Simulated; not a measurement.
`CB1C=C1CF` + `BNC` → `BN(C)CF` + `CB1C=C1`  (substitution at a C–C bond)

Program: an electronic-structure code. Geometries: PBE0-D4/def2-TZVP. ΔE: electronic, gas phase. CCSD(T)/CBS is the MP2 limit (def2-TZVPP, def2-QZVPP) plus CCSD(T) − MP2 in def2-TZVPP, frozen cores. Functionals use def2-TZVPP. B3LYP here is the variant with VWN-RPA as its local correlation; programs differ in this. Each species was taken in one conformer, which may not be the lowest.

| level | ΔE (kJ/mol) |
| --- | --- |
| B3LYP | 23.0 |
| HF/CBS(def2) | 17.7 |

What does CCSD(T)/CBS give? (Estimate.)

The calculation gave: +15.0 kJ/mol. The listed levels differ from it by 8.0, 2.7 kJ/mol.

Largest T1 diagnostic among the species: 0.012.

In def2-TZVPP, CCSD(T) changes the Hartree–Fock value by −4.1 kJ/mol (the triples alone add −1.0 kJ/mol) and MP2 changes it by −3.2 kJ/mol.

CCSD(T)/CBS has its own doubt, a few kJ/mol and more with outer-core shells, so smaller differences from it don't rank the levels.

Wall-clock times of runs on species here: CCSD(T)/def2-TZVPP single point (4 runs), 10 s to 3.2 min each. They ran on 2 to 4 threads of Arm Neoverse V2 or Intel Xeon Platinum 8375C. Shared hosts; development build.
